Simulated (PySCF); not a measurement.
# Checking a proposed structure

A compound C₅H₃F₅ gives the data below (simulated from a calculation) and was assigned the structure `F[C@H](C(F)(F)F)C1(F)C=C1`.

¹³C{¹H} NMR (computed): δ 224.0 (C), 129.5 (C), 120.2 (C), 91.4 (CH), 85.4 (CH2).

¹H NMR (400 MHz, computed): δ 5.66 (m, 1H), 5.52 (m, 2H).

No solvent, fast rotation and ring inversion assumed for equivalent nuclei, relativity neglected, a single conformation. GFN2-xTB geometry; shielding tensors at PBE0/pcSseg-1 (GIAO); PySCF 2.14.0 with density-fitted response routines.

Scale: TMS for ¹H and ¹³C (reference shieldings calculated alike).

Q: Compare with the shifts computed for the proposed structure, pairing carbons in order of shift.

A: Atoms are numbered as in `[F:1][C@H:2]([C:3]([F:4])([F:5])[F:6])[C:7]1([F:8])[CH:9]=[CH:10]1` (H(Xn): hydrogen on atom n).

```tsv
atom	computed for proposal	given list	difference
C3	132.3	224.0	-91.7
C9	128.6	129.5	-0.9
C10	126.0	120.2	+5.8
C2	92.8	91.4	+1.4
C7	75.2	85.4	-10.2
```

The rms difference is 41.3 ppm and the largest -91.7 ppm at C3 (CF3 carbon). The carbon types in order of shift don't match either: C, CH, CH, CH, C for the proposal against C, C, C, CH, CH2 in the data. The proposal doesn't fit.

Q: Which isomer fits?

A: `InChI=1S/C5H3F5/c1-2-3-4(6,7)5(8,9)10/h3H,1H2`.

Carbon types of the structure: 3 × C, 1 × CH, 1 × CH2, which accounts for all hydrogens. δC 224.0: central carbon of an allene; the central sp carbon of an allene is among the most deshielded carbons of hydrocarbons. δC 129.5: CF3 carbon; 3 electronegative neighbours deshield it. δC 120.2: allylic fully substituted sp3 carbon bonded to 2 F; 2 electronegative neighbours deshield it. δC 91.4, 85.4: terminal carbon of a cumulated C=C=C unit.

The shifts were computed for this structure.

Splittings by ¹⁹F in the carbon and heteronuclear signals aren't shown, as no couplings were computed. Shifts are as computed. Against solution values, carbons near 30 ppm lie about +3 ppm off and those near 130 ppm about +5 ppm. Of 1211 compounds with measured shifts, 218 miss one by over three times the rms of a fit or turn the order of signals round; such compounds aren't used in these exercises. No couplings were computed; multiplicities are counted from neighbouring protons, with m where these are inequivalent, close in shift, in a saturated or five-membered ring or joined by F or P, and br s for small geminal =CH2 splittings.

Of two timed runs behind this (PBE0/pcSseg-1 NMR shielding; inputs of 13 atoms), the shorter needed 27 s of wall time and the longer 34 s, on one thread (processor not recorded).
